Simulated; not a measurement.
Harmonic frequencies (cm⁻¹) at PBE0-D4/def2-TZVP from the program: 109, 204, 235, 494, 599, 693, 757, 760, 799, 841, 1039, 1106, 1139, 1465, 2267, 2713, 3098, 3178.

Each molecule was computed in one conformer, which needn't be the lowest.

Which molecule is it?
A. `O=CS[SiH3]`
B. `OC1[SiH2]S1`
C. `B[Si](O)(F)F`
D. `S[SiH]1CO1`

D.

Wall-clock times of runs on species here: PBE0-D4/def2-TZVP vibrational analysis (4 runs), 96 s to 2 min each. They ran on 2 threads of Arm Neoverse V1 or Arm Neoverse V2. Shared hosts; development build.
